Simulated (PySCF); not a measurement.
Structure problem from calculated spectra and properties.

Formula: C8H11NO.

* Polarisability: 108.1 au [B3LYP/def2-SVPD]
* UV, strongest line: among the 10 lowest singlet transitions: S9 at 6.33 eV (196 nm, f = 0.180) [TDDFT B3LYP/def2-SVPD]
* Dipole: 3.30 D [B3LYP/def2-SVPD]
* NMR, other nuclei: isotropic shieldings of nuclei other than C and H, by class: 94 (1 N), -118 (1 O) ppm [GIAO PBE/pcSseg-1]
* Rotational structure: rotational constants A, B, C: 3.421, 0.762, 0.630 GHz [PBE0-D3(BJ)/def2-SVP]
* 13C NMR: chemical shifts (computed TMS as zero) by class: 161.5 (1 C), 139.5 (1 C), 130.3 (1 C), 128.4 (1 C), 102.0 (1 C), 32.7 (1 C), 31.8 (1 C), 25.0 (1 C) ppm [GIAO PBE/pcSseg-1]

Gas-phase values; electronic properties from PySCF, density fitting. Levels stand in brackets. Isolated species at its PBE0-D3(BJ)/def2-SVP geometry (one conformer only). NMR values are class means; diastereotopic atoms form classes of their own.

**Question.** Give a SMILES that accounts for the data.

**Answer.** Numbering: `[CH3:1][C:2](=[O:3])[NH:4][C:5]1=[CH:6][CH2:7][CH:8]=[CH:9][CH2:10]1`. Its formula, C8H11NO, gives 4 degrees of unsaturation: 1 ring and 3 π bonds in the structure found. 8 carbons fall into 8 classes; from least to most shielded: amide carbonyl carbon [C2] (161.5 ppm), vinylic carbon bearing nitrogen [C5] (139.5 ppm), alkene CH carbon [C9] (130.3 ppm), alkene CH carbon [C8] (128.4 ppm), alkene CH carbon [C6] (102.0 ppm), allylic carbon [C10] (32.7 ppm), allylic carbon [C7] (31.8 ppm), methyl carbon next to a carbonyl [C1] (25.0 ppm). The other shieldings belong to: 94 ppm, amide nitrogen [N4]; -118 ppm, amide oxygen [O3]. By its constants the optimised geometry is an asymmetric top. Structure: `CC(=O)NC1=CCC=CC1`. Computed isomers that give other values at the same levels: `C=NC1=CC=CC[C@H]1OC` (rotational constant A: 1.657 GHz; this holds for the one conformer computed); `CN(C)c1ccccc1O` (rotational constant A: 2.213 GHz; this holds for the one conformer computed); `C#CCC(=O)N[C@H](C)C=C` (rotational constant A: 1.890 GHz; this holds for the one conformer computed). The assignments are read from this structure; whether some other isomer fits the data as well wasn't checked.

The values belong to the conformer `[CH3:1][C:2](=[O:3])[NH:4][C:5]1=[CH:6][CH2:7][CH:8]=[CH:9][CH2:10]1`: C1–C2–N4–C5 180°, C2–N4–C5–C6 178°.

Wall time of the runs with 21 atoms in the input: PBE/pcSseg-1 NMR shielding, 63 s; PBE0-D3(BJ)/def2-SVP geometry optimisation (4 runs), 2.6 to 4.6 min each; TDDFT B3LYP/def2-SVPD, 4.2 min. They ran on one thread of Arm Neoverse V1 (where recorded). The times give a sense of scale, and aren't a controlled comparison. Some hosts were shared with other jobs, which can slow a run.
